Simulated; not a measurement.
Reaction (redistribution): `C=N[SiH2][TeH]` + `CCC[SiH2]O` → `C=N[SiH2][SiH2]O` + `CCC[TeH]`

Program: an electronic-structure code. Geometries: PBE0-D4/def2-TZVP. ΔE: electronic, gas phase. CCSD(T)/CBS is the MP2 limit (def2-TZVPP, def2-QZVPP) plus CCSD(T) − MP2 in def2-TZVPP, frozen cores. Functionals use def2-TZVPP. B3LYP here is the variant with VWN-RPA as its local correlation; programs differ in this. def2 core potentials past Kr. For Te outer-core shells are correlated without core-valence functions, which leaves a few kJ/mol of doubt a bond. One conformer a species, not always the lowest.

(1) Is it downhill or uphill in electronic energy at CCSD(T)/CBS, and by how much? (Best estimate.)

(2) What do these levels give: PBE-D4, r2SCAN-D4, B3LYP-D4, B2PLYP, PBE, PBE0, HF/def2-TZVPP, MP2/def2-TZVPP, CCSD/def2-TZVPP, CCSD(T)/def2-TZVPP, HF/def2-QZVPP, CCSD/CBS(def2)? (An estimate is asked.)

Largest T1 diagnostic among the species: 0.013.

## Answers

(1) The calculation gave: Uphill: ΔE = +25.5 kcal/mol.

(2) Computed: PBE-D4 23.8, r2SCAN-D4 26.0, B3LYP-D4 25.0, B2PLYP 25.3, PBE 23.3, PBE0 25.0, HF/def2-TZVPP 27.0, MP2/def2-TZVPP 26.8, CCSD/def2-TZVPP 25.1, CCSD(T)/def2-TZVPP 24.8, HF/def2-QZVPP 27.0, CCSD/CBS(def2) 25.8 kcal/mol.

From PBE to PBE0 (25 % exact exchange), in def2-TZVPP and without D4, ΔE moves by +1.7 kcal/mol.

Wall times of runs on species here (9 to 15 atoms): PBE-D4/def2-TZVPP single point (4 runs), 2.6 to 3.6 s each; r2SCAN-D4/def2-TZVPP single point (4 runs), 5 to 7 s each; PBE0-D4/def2-TZVP relaxation (4 runs), 21 to 84 s each; CCSD(T)/def2-TZVPP single point (4 runs), 1.7 to 10 min each. They ran on 4 threads of various AMD EPYC, Arm Neoverse and Intel Xeon processors. The hosts were shared, and the program was a development build.
